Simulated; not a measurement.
Basis-set series for `[SiH3]O[CH2][SnH3]`. Charge 0, multiplicity 1. Sn takes the def2 core potential. The geometry is a stationary point of PBE0-D4/def2-TZVP. It is one conformer, not always the lowest.

```json
{"functional": "PBE0-D4", "basis": "def2-SVP", "functions": "112", "energy (Eh)": "-621.47521", "HOMO (eV)": "-7.23", "LUMO (eV)": "0.37"}
{"functional": "PBE0-D4", "basis": "def2-TZVPP", "functions": "266", "energy (Eh)": "-621.72881", "HOMO (eV)": "-7.30", "LUMO (eV)": "-0.04"}
{"functional": "ωB97M-V", "basis": "def2-SVP", "functions": "112", "energy (Eh)": "-621.58123", "HOMO (eV)": "-9.41", "LUMO (eV)": "2.11"}
{"functional": "ωB97M-V", "basis": "def2-TZVPP", "functions": "266", "energy (Eh)": "-621.84261", "HOMO (eV)": "-9.51", "LUMO (eV)": "1.41"}
```

Task: Give the rows for def2-QZVPP. (An estimate is asked.)

Result: Computed: 
```
functional       basis  functions  energy (Eh)  HOMO (eV)  LUMO (eV)
   PBE0-D4  def2-QZVPP        506   -621.74789      -7.32      -0.16
   ωB97M-V  def2-QZVPP        506   -621.86070      -9.53       1.11
```

Positive LUMOs are unbound and depend on the basis.

Wall times of runs on this molecule (12 atoms): PBE0-D4/def2-SVP single point, 1 s; B97M-V/def2-TZVPP single point, 5.5 s; wB97M-V/def2-TZVPP single point, 8 s; PBE0-D4/def2-TZVP vibrational analysis, 2.1 min. They ran on 4 threads of Intel Xeon Platinum 8488C. The hosts were shared with other jobs. The program was a development build.
